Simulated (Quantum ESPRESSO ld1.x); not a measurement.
Input file for ld1.x (Quantum ESPRESSO 7.5):

```
 &input
    atom='Lr',
    iswitch=1,
    rel=2,
    dft='PW91',
    config='[Xe] 4f14 5d8',
    rel_dist='energy',
    lsmall=.true.,
    prefix='ld1',
    max_out_wfc=37,
    file_charge='ld1.rho',
 /
```

Command: `OMP_NUM_THREADS=1 ld1.x < ld1.in > ld1.out`

It prints (banner and zero overlaps left out):

```
     Program LD1 v.7.5 starts

     --------------------------- All-electron run ----------------------------

     dirac relativistic calculation

     atomic number is103.00
     dft =PW91   lsd =0 sic =0 latt =0  beta=0.20 tr2=1.0E-14
     Exchange-correlation= PW91
                           (   1   4   2   2   0   0   0)
     mesh =2155 r(mesh) =  99.21319 a.u. xmin = -8.00 dx = 0.00800
     1 Ry =  13.60569312 eV, c = 137.03599908

     n l j   nl                  e(Ry)          e(Ha)          e(eV)
     Spin orbit split results
     1 0 0.5 1S 1( 2.00)    -11362.2148     -5681.1074   -154590.8073
     2 0 0.5 2S 1( 2.00)     -2262.9330     -1131.4665    -30788.7719
     2 1 0.5 2P 1( 2.00)     -2189.5499     -1094.7750    -29790.3444
     2 1 1.5 2P 1( 4.00)     -1686.2777      -843.1389    -22942.9770
     3 0 0.5 3S 1( 2.00)      -630.5239      -315.2620     -8578.7149
     3 1 0.5 3P 1( 2.00)      -597.6033      -298.8016     -8130.8071
     3 1 1.5 3P 1( 4.00)      -478.0954      -239.0477     -6504.8194
     4 0 0.5 4S 1( 2.00)      -208.7312      -104.3656     -2839.9327
     4 1 0.5 4P 1( 2.00)      -193.5108       -96.7554     -2632.8480
     4 1 1.5 4P 1( 4.00)      -160.3206       -80.1603     -2181.2727
     3 2 1.5 3D 1( 4.00)      -429.2276      -214.6138     -5839.9386
     3 2 2.5 3D 1( 6.00)      -406.8968      -203.4484     -5536.1135
     5 0 0.5 5S 1( 2.00)       -86.4784       -43.2392     -1176.5982
     5 1 0.5 5P 1( 2.00)       -79.9213       -39.9607     -1087.3851
     5 1 1.5 5P 1( 4.00)       -70.0927       -35.0464      -953.6599
     4 2 1.5 4D 1( 4.00)      -137.1962       -68.5981     -1866.6498
     4 2 2.5 4D 1( 6.00)      -131.3966       -65.6983     -1787.7411
     4 3 2.5 4F 1( 6.00)      -101.0643       -50.5322     -1375.0499
     4 3 3.5 4F 1( 8.00)       -99.4040       -49.7020     -1352.4607
     5 2 1.5 5D 1( 4.00)       -60.3482       -30.1741      -821.0790
     5 2 2.5 5D 1( 4.00)       -58.7070       -29.3535      -798.7488
     Averaged results
     1 0     1S 1( 2.00)    -11362.2148     -5681.1074   -154590.8073
     2 0     2S 1( 2.00)     -2262.9330     -1131.4665    -30788.7719
     2 1     2P 1( 6.00)     -1854.0351      -927.0176    -25225.4328
     3 0     3S 1( 2.00)      -630.5239      -315.2620     -8578.7149
     3 1     3P 1( 6.00)      -517.9314      -258.9657     -7046.8153
     4 0     4S 1( 2.00)      -208.7312      -104.3656     -2839.9327
     4 1     4P 1( 6.00)      -171.3840       -85.6920     -2331.7978
     3 2     3D 1(10.00)      -415.8291      -207.9146     -5657.6435
     5 0     5S 1( 2.00)       -86.4784       -43.2392     -1176.5982
     5 1     5P 1( 6.00)       -73.3689       -36.6845      -998.2349
     4 2     4D 1(10.00)      -133.7164       -66.8582     -1819.3046
     4 3     4F 1(14.00)      -100.1156       -50.0578     -1362.1418
     5 2     5D 1( 8.00)       -59.3634       -29.6817      -807.6808

     final scf error:  8.0E-15 reached in  34 iterations

     Etot =  -75012.427741 Ry,  -37506.213870 Ha,-1020596.072252 eV

     Ekin =   99946.795376 Ry,   49973.397688 Ha, 1359845.426506 eV
     Encl = -197009.759878 Ry,  -98504.879939 Ha,-2680454.335139 eV
     Eh   =   23185.607995 Ry,   11592.803997 Ha,  315456.267246 eV
     Exc  =   -1135.071233 Ry,    -567.535616 Ha,  -15443.430864 eV

     normalization and overlap integrals

     s(1S/1S) =  1.000000  <r> =   0.0114  <r2> =    0.0002  r(max) =   0.0065
     s(2S/2S) =  1.000000  <r> =   0.0469  <r2> =    0.0027  r(max) =   0.0400
     s(2P/2P) =  1.000000  <r> =   0.0373  <r2> =    0.0018  r(max) =   0.0284
     s(2P/2P) =  1.000000  <r> =   0.0492  <r2> =    0.0030  r(max) =   0.0381
     s(3S/3S) =  1.000000  <r> =   0.1230  <r2> =    0.0175  r(max) =   0.1150
     s(3P/3P) =  1.000000  <r> =   0.1148  <r2> =    0.0155  r(max) =   0.1053
     s(3P/3P) =  1.000000  <r> =   0.1360  <r2> =    0.0215  r(max) =   0.1256
     s(4S/4S) =  1.000000  <r> =   0.2642  <r2> =    0.0790  r(max) =   0.2539
     s(4P/4P) =  1.000000  <r> =   0.2609  <r2> =    0.0777  r(max) =   0.2499
     s(4P/4P) =  1.000000  <r> =   0.3002  <r2> =    0.1024  r(max) =   0.2863
     s(3D/3D) =  1.000000  <r> =   0.1164  <r2> =    0.0159  r(max) =   0.0965
     s(3D/3D) =  1.000000  <r> =   0.1224  <r2> =    0.0175  r(max) =   0.1012
     s(5S/5S) =  1.000000  <r> =   0.5185  <r2> =    0.3001  r(max) =   0.5052
     s(5P/5P) =  1.000000  <r> =   0.5288  <r2> =    0.3133  r(max) =   0.5134
     s(5P/5P) =  1.000000  <r> =   0.5947  <r2> =    0.3953  r(max) =   0.5835
     s(4D/4D) =  1.000000  <r> =   0.2926  <r2> =    0.0985  r(max) =   0.2729
     s(4D/4D) =  1.000000  <r> =   0.3035  <r2> =    0.1058  r(max) =   0.2840
     s(4F/4F) =  1.000000  <r> =   0.2834  <r2> =    0.0929  r(max) =   0.2344
     s(4F/4F) =  1.000000  <r> =   0.2885  <r2> =    0.0961  r(max) =   0.2382
     s(5D/5D) =  1.000000  <r> =   0.6203  <r2> =    0.4329  r(max) =   0.6025
     s(5D/5D) =  1.000000  <r> =   0.6378  <r2> =    0.4574  r(max) =   0.6171

     ------------------------ End of All-electron run ------------------------
```

Run on one thread of a shared host, so times are rough (Intel(R) Xeon(R) Processor @ 2.60GHz): 0.65 s of CPU time, 1.2 s wall, 34 iterations on 2155 mesh points.
